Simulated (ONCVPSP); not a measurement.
# Pseudopotential generation for Ir (Z = 77): ONCV, PBE, scalar-relativistic.

- Element: Ir
- Generator: ONCVPSP 4.0.1
- Type: optimised norm-conserving Vanderbilt (ONCV)
- Functional: PBE
- Relativity: scalar-relativistic
- Frozen core: [Xe] 4f14
- Valence charge: 9
- Reference configuration: 5d8 6s1
- Partial waves: 6s: rc 2.00 bohr, ncon 4, nbas 8, qcut 3.5 1/bohr, 2 projectors, debl 1.2 Ha; p scattering state at 0.28 Ha: rc 2.20 bohr, ncon 5, nbas 9, qcut 4.3 1/bohr, 2 projectors, debl 0.7 Ha; 5d: rc 2.50 bohr, ncon 3, nbas 8, qcut 7.4 1/bohr, 2 projectors, debl 3.1 Ha
- Local potential: polynomial inside 1.35 bohr (lpopt 5, dvloc0 0 Ha)
- Core correction: Teter function, fcfact 3.75, rcfact 1.6

All-electron outer shells of the reference configuration (PBE, scalar-relativistic, ld1.x):

| shell | level (eV) | outermost node (bohr) | outermost maximum (bohr) |
| --- | --- | --- | --- |
| 5p | -52.30 | 0.54 | 1.01 |
| 6s | -5.55 | 1.17 | 2.44 |
| 5d | -5.42 | 0.59 | 1.31 |

(1) Is a potential produced?

Answers

(1) No. ONCVPSP 4.0.1 stopped with "ERROR pspot: first pseudo wave function has node, program will stop": the optimised pseudo-wave of the first projector has a node, so the radial equation cannot be inverted for a potential. It happened in the s channel.

The ONCVPSP run behind this lasted 0.47 s of wall time on one thread (processor not recorded).
